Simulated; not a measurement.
Computed order of ionisation of flerovium. At each step one electron was removed from each of the four highest sub-shells of the ion before, moves of one valence electron (up to charge 6) and the configuration listed by NIST were tried, and the lowest configuration was kept. All-electron calculation, Dirac Kohn-Sham, relativistic LDA (MacDonald-Vosko exchange, VWN5 correlation), spin-unpolarised, spherical densities, finite nucleus; Fermi nuclear charge, rms radius of each element as measured or else 0.836 A^(1/3) + 0.57 fm. Program: a radial shooting solver on a logarithmic mesh with Libxc functionals. Sub-shells are occupied by j as written (lower j first in brackets).

\begin{tabular}{lrrr}
species & lowest configuration found & margin to the next tried (eV) & IE (eV) \\ \hline
Fl & [Rn] 5f14 6d10 7s2 7p(1/2: 2, 3/2: 0) & 12.803 & 8.875 \\
Fl+ & [Rn] 5f14 6d10 7s2 7p(1/2: 1, 3/2: 0) & 8.843 & 16.960 \\
Fl2+ & [Rn] 5f14 6d10 7s2 & 9.421 & 35.748 \\
Fl3+ & [Rn] 5f14 6d10 7s1 & 1.964 & 46.283 \\
Fl4+ & [Rn] 5f14 6d10 & 2.974 & 61.290 \\
Fl5+ & [Rn] 5f14 6d(3/2: 4, 5/2: 5) & 4.670 & 75.550 \\
Fl6+ & [Rn] 5f14 6d(3/2: 4, 5/2: 4) & 5.252 & 90.391 \\
Fl7+ & [Rn] 5f14 6d(3/2: 4, 5/2: 3) & 5.533 & 105.76 \\
Fl8+ & [Rn] 5f14 6d(3/2: 4, 5/2: 2) & 5.819 & 121.61 \\
Fl9+ & [Rn] 5f14 6d(3/2: 4, 5/2: 1) & 6.112 & 137.92 \\
Fl10+ & [Rn] 5f14 6d(3/2: 4, 5/2: 0) & 6.410 & 161.35 \\
Fl11+ & [Rn] 5f14 6d(3/2: 3, 5/2: 0) & 54.117 & 179.09 \\
Fl12+ & [Rn] 5f14 6d(3/2: 2, 5/2: 0) & 55.093 & 197.21 \\
Fl13+ & [Rn] 5f14 6d(3/2: 1, 5/2: 0) & 56.076 & 215.68 \\
\end{tabular}

Spin polarisation and multiplet splitting are left out, so open shells lie too high by an amount that depends on their filling.

Time and hardware: 15 timed runs behind this took 0.17 to 3.6 s of wall time each (median 0.2 s), on one thread (processor not recorded).
